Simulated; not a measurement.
Reactions of `O=CC(F)S`.

Program: an electronic-structure code. Geometries: PBE0-D4/def2-TZVP. ΔE: electronic, gas phase. CBS: MP2 limit from def2 TZ/QZ plus the TZ coupled-cluster correction, frozen cores. This one scheme is used for every species. DFT in def2-TZVPP. For Se outer-core shells are correlated without core-valence functions, which leaves a few kJ/mol of doubt a bond. Scalar relativity is left out up to krypton. Each species was taken in one conformer, which may not be the lowest.

```csv
reaction,CCSD(T)/CBS(def2) (kJ/mol)
`O=CC(F)S` + `O=C(S)[SeH]` → `O=C[Se]C(=O)S` + `FCS`,-8
`O=CC(F)S` + NH₃ → `NC(S)C=O` + H–F,-28
`O=CC(F)S` + `OC[SiH2]Cl` → `O=COC[SiH2]Cl` + `FCS`,-62
`O=CC(F)S` + H₂S → `FC(S)S` + `C=O`,?
```

Q: Fill in the missing values. (An estimate is asked.)

A: the program gave: `O=CC(F)S` + H₂S → `FC(S)S` + `C=O`: +42.4 kJ/mol.

Largest T1 diagnostic: 0.017, for `O=C[Se]C(=O)S`.

Wall times of runs on species here: PBE0-D4/def2-TZVP vibrational analysis (11 runs), 1.2 s to 4.7 min each. They ran on 2 to 4 threads of various AMD EPYC, Arm Neoverse and Intel Xeon processors (where recorded). Some shared hosts; development build.
